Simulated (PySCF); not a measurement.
# How neighbours change a Si atom

Gas-phase molecules, one conformer each, optimised by PBE0-D3(BJ)/def2-SVP. No frequency run checks that these structures are minima. Shifts by GIAO PBE0/pcSseg-1 or PBE0/pcSseg-2 against computed TMS. Core levels by delta-SCF with SCAN, pcX-2 on the ionised atom and pcseg-1 elsewhere, spin-free X2C (2p3/2 is the spin-free 2p value less a third of a first-order spin-orbit splitting); from the vacuum level. Excitations by CAM-B3LYP/def2-SVPD.

(1) Order these by the core level of Si (eV), lowest first.
A. C[Si]([SiH3])(Cl)Cl (Si bonded to 1 C + 2 Cl + 1 Si)
B. C[Si]([SiH3])([SiH3])[SiH3] (Si bonded to 1 C + 3 Si)
C. C[Si](Cl)(Cl)Cl (Si bonded to 1 C + 3 Cl)
D. C[Si]([SiH3])([SiH3])Cl (Si bonded to 1 C + 1 Cl + 2 Si)

(2) Give the other values.

Results:

(1) B (105.75), D (106.96), A (108.1), C (109.32).

(2) 
| structure (SMILES) | Si bonded to | shift of Si (ppm) | core level of Si (eV) | lowest singlet (eV) |
| --- | --- | --- | --- | --- |
| C[Si]([SiH3])([SiH3])[SiH3] | 1 C + 3 Si | -95.1 | 105.75 | 6.50 |
| C[Si](Cl)(Cl)Cl | 1 C + 3 Cl | 33.1 | 109.32 | 7.78 |
| C[Si]([SiH3])(Cl)Cl | 1 C + 2 Cl + 1 Si | 43.7 | 108.10 | 6.80 |
| C[Si]([SiH3])([SiH3])Cl | 1 C + 1 Cl + 2 Si | 19.3 | 106.96 | 5.93 |

Run times: 12 timed runs behind this (inputs of 8 to 17 atoms) took 18 s to 2.5 min of wall time each (median 51 s), on one thread of various Arm Neoverse and Intel Xeon processors. The hosts were shared, so the times are rough.
